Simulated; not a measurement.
Starting geometry of a relaxation: C4H5Si (intended: SMILES C1=C[SiH]C=C1), every atom displaced at random, sigma 0.10 A.

```xyz
10

C     -0.3513    -1.2830    -0.1722
C      0.7695    -0.9451    -0.2566
Si     1.1084     1.0456    -0.1561
C     -0.5279     1.3057     0.3039
C     -1.0449    -0.0308     0.2077
H     -0.8453    -2.2147    -0.1692
H      1.8139    -1.5870    -0.4489
H      2.3866     1.6179    -0.1033
H     -1.0262     2.1014     0.4736
H     -2.2827    -0.0099     0.3211
```
Charge 0, spin multiplicity 2.

Q: Describe the outcome of relaxing it with PBE/def2-TZVP, unrestricted.

A: After 11 energy evaluations the energy has fallen by 79.8 kcal/mol and the intended bonds are there. The end point (Cs): minimum.

Final geometry:
```xyz
10

C     -0.3508    -1.1451    -0.0947
C      0.9886    -0.9263    -0.3138
Si     1.1645     0.8808    -0.1922
C     -0.5633     1.2475     0.2454
C     -1.1834     0.0212     0.2055
H     -0.8041    -2.1389    -0.1429
H      1.6977    -1.7136    -0.5565
H      2.3891     1.6994     0.0235
H     -1.0829     2.1812     0.4453
H     -2.2552    -0.1062     0.3802
```

At the end point <S²> = 0.76. Bonds are judged by distance (1.2 times the sum of covalent radii, 1.32 for bridging hydrogen, 1.5 where pieces are held stiffly; atoms across a flat four-ring of two O, N, S or halogen bridges, and doubly bridged s-block atoms, are not joined).
